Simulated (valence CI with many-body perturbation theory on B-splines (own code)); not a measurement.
## Rf72+: magnetic and hyperfine properties of the levels

Calculated by relativistic CI+MBPT: four valence electrons over a frozen Dirac-Fock core [Ar] 3d10, radial functions for each j: 11 s, 11 p, 10 d, 8 f, 5 g, 2 h, with the one-electron correlation potential Σ1 (screened to all orders), the two-electron term Σ2, the three-electron term Σ3, Breit, model QED; selected single and double excitations, second order for the rest, scaled by the run's own slope (own B-spline code, finite nucleus).

The last digits are not significant, and no measured levels were compared; by estimate large intervals hold to a few tenths of a per cent, small ones and those within an open d or f shell to about a per cent. Among the levels kept, up to 610 cm⁻¹ of a level comes from second order outside the variational space, and about a tenth of that is noise between levels of different J, which matters for small intervals.

A/g_I is the dipole constant over the nuclear g factor μ/I (μ in nuclear magnetons, uniformly magnetised nucleus), B/Q the quadrupole constant per barn. Both hold the static response of the core; the bare values leave it out. Large factors of s and p1/2 electrons are usually good to 5 to 10 %; those of open d and f shells near neutrality can be off by tens of per cent, and small factors of p3/2, d and f electrons come from cancelling terms and can be off by a factor of two or in sign, in half-filled shells by more. B is blank for J = 1/2, where it vanishes, and for nearly pure S terms. Energies count from the lowest level. Levels with J = 0 are left out.

Levels are named by their leading jj configuration (3d3/2^4 stands for four electrons in 3d with j = 3/2), which in mixed levels can hold well under half, so a name can repeat and another be missing. Letters in brackets count levels of one name in rising energy.

```tsv
Level	E (Ry)	g	A/g_I (MHz)	A/g_I bare	B/Q (MHz/b)	B/Q bare
(4s^2 4p1/2 4p3/2) J=1	44.92	1.490	-911000	-894000	260000	254000
(4s^2 4p1/2 4p3/2) J=2	45.40	1.157	1360000	1330000	498000	487000
(4s 4p1/2^2 4p3/2) J=2	58.56	1.503	3190000	3100000	503000	492000
(4s 4p1/2^2 4p3/2) J=1	60.22	1.116	-2660000	-2600000	279000	273000
(4s^2 4p1/2 4d3/2) J=2	64.27	0.752	1290000	1260000	108000	107000
(4s^2 4p1/2 4d3/2) J=1	66.62	0.842	-1140000	-1110000	55200	54700
(4s^2 4p1/2 4d5/2) J=2	74.15	1.281	-712000	-693000	72300	71000
(4s^2 4p1/2 4d5/2) J=3	74.30	1.101	832000	814000	79100	77700
(4s 4p1/2^2 4d3/2) J=1	78.07	0.468	-2890000	-2810000	48600	48100
(4s 4p1/2^2 4d3/2) J=2	78.57	1.107	3100000	3030000	94600	93800
(4s 4p1/2^2 4d5/2) J=3	87.63	1.330	2030000	1980000	79000	77500
(4s 4p1/2^2 4d5/2) J=2	88.60	1.038	-1940000	-1890000	63500	62500
(4s^2 4p3/2^2) J=2	90.70	1.316	220000	212000	19600	19200
(4s^2 4p1/2 4f5/2) J=3	94.66	0.813	813000	796000	29300	26200
(4s^2 4p1/2 4f5/2) J=2	95.49	0.879	-763000	-742000	17300	15000
(4s^2 4p1/2 4f7/2) J=3	97.90	1.194	-549000	-534000	19200	14800
(4s^2 4p1/2 4f7/2) J=4	97.95	1.074	609000	596000	17300	12500
(4s 4p1/2 4p3/2^2) J=2 [a]	102.84	1.549	1860000	1810000	65100	63700
(4s 4p1/2 4p3/2^2) J=3	103.95	1.316	2930000	2860000	7110	7070
(4s 4p1/2 4p3/2^2) J=1 [a]	105.59	1.302	2930000	2850000	-356000	-348000
(4s 4p1/2 4p3/2^2) J=2 [b]	105.65	1.081	25700	22800	-33700	-33100
(4s 4p1/2 4p3/2^2) J=1 [b]	105.88	1.331	1570000	1530000	294000	287000
(4s 4p1/2^2 4f5/2) J=2	108.56	0.649	-1970000	-1920000	9660	7500
(4s 4p1/2^2 4f5/2) J=3	108.75	1.053	2010000	1970000	14900	12200
(4s^2 4p3/2 4d3/2) J=2	111.17	1.050	97900	95600	-13500	-13100
(4s^2 4p3/2 4d3/2) J=3	111.31	1.069	194000	190000	597000	584000
(4s^2 4p3/2 4d3/2) J=1	111.41	1.086	218000	213000	-246000	-241000
(4s 4p1/2^2 4f7/2) J=4	111.51	1.247	1530000	1490000	5990	1330
(4s 4p1/2^2 4f7/2) J=3	111.98	1.012	-1470000	-1430000	6040	1910
(4s^2 4p3/2 4d5/2) J=4	118.59	1.239	112000	110000	620000	606000
(4p1/2^2 4p3/2^2) J=2	119.20	1.303	325000	314000	25100	24500
(4s^2 4p3/2 4d5/2) J=2	119.29	1.216	69900	69600	-341000	-333000
(4s^2 4p3/2 4d5/2) J=3	120.59	1.213	122000	119000	-43400	-42000
(4s^2 4p3/2 4d5/2) J=1	121.02	1.071	-51200	-44500	80700	79000
(4s 4p1/2 4p3/2 4d3/2) J=1 [a]	121.86	1.105	1070000	1050000	-239000	-234000
```

Cost: the calculation behind this took 2.5 min on one thread of Arm Neoverse V1. The host was shared, so the time is rough.
